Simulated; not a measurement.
Problem. The mean radii <r> (bohr) of the occupied orbitals of an atom or ion are listed with their occupations. Method: non-relativistic Kohn-Sham, TPSS, spin-polarised, spherical densities, point nucleus; meta-GGA in the generalised Kohn-Sham scheme; computed with a radial shooting solver on a logarithmic mesh with Libxc functionals.

| orbital | occ. | <r> |
|---|---|---|
| 1s up | 1 | 0.01542 |
| 1s down | 1 | 0.01542 |
| 2s up | 1 | 0.06386 |
| 2s down | 1 | 0.06384 |
| 2p up | 3 | 0.05382 |
| 2p down | 3 | 0.05379 |
| 3s up | 1 | 0.1505 |
| 3s down | 1 | 0.1506 |
| 3p up | 3 | 0.1416 |
| 3p down | 3 | 0.1418 |
| 3d up | 2 | 0.1213 |

Name the element and its charge. Open shells, if any, are filled with parallel spins first.

Solution. Z = 98, californium, charge +78: Cf78+ in [Ar] 3d2. The 1s radius gives Z: for a bare nucleus <r> = 1.5/Z, 0.01531 bohr for Z = 98, and screening makes it slightly larger (0.01542 here). The occupations add up to 20, and the charge is Z minus that.

Cost: the calculation behind this needed 0.08 s on one thread (processor not recorded).
